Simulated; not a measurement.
All-electron atom: Hs II in [Rn] 5f14 6d4 7s2 7p1 (not the ground configuration).

All-electron calculation, scalar-relativistic Kohn-Sham, PBE, spin-unpolarised, spherical densities, finite nucleus; Fermi nuclear charge, rms radius 5.97 fm (estimated from 0.836 A^(1/3) + 0.57 fm). Program: a radial shooting solver on a logarithmic mesh with Libxc functionals.

Energy parts (eV):
| part | energy |
|---|---|
| total | -1157150.92 |
| kinetic | 1486144.37 |
| electron-nucleus | -3041828.53 |
| Hartree | 415834.38 |
| exchange-correlation | -17301.13 |

Orbitals (lengths in bohr, moments of r in powers of bohr):
| orbital | occ. | eigenvalue (eV) | <r> |
|---|---|---|---|
| 1s | 2 | -174138.8 | 0.01051 |
| 2s | 2 | -34831.08 | 0.04408 |
| 2p | 6 | -26842.15 | 0.04359 |
| 3s | 2 | -9243.848 | 0.1147 |
| 3p | 6 | -7099.741 | 0.1231 |
| 3d | 10 | -5693.224 | 0.1133 |
| 4s | 2 | -2589.449 | 0.2449 |
| 4p | 6 | -1894.431 | 0.2720 |
| 4d | 10 | -1358.612 | 0.2808 |
| 4f | 14 | -845.8833 | 0.2679 |
| 5s | 2 | -651.9354 | 0.4875 |
| 5p | 6 | -423.5120 | 0.5601 |
| 5d | 10 | -232.3202 | 0.6368 |
| 6s | 2 | -118.5958 | 1.023 |
| 6p | 6 | -60.7255 | 1.282 |
| 5f | 14 | -56.9812 | 0.7996 |
| 7s | 2 | -17.7240 | 2.528 |
| 6d | 4 | -17.0028 | 1.888 |
| 7p | 1 | -8.4480 | 3.597 |

The highest occupied level is 7p at -8.448 eV. Summed over all electrons, <r^2> = 79.51 bohr^2, which gives a Langevin (diamagnetic) susceptibility term of -63 x 10^-6 cm^3/mol. The electron density at the nucleus is 2.821e+07 e/bohr^3 (large components only).

Run time: the run behind this took 0.19 s of wall time on one thread (processor not recorded).
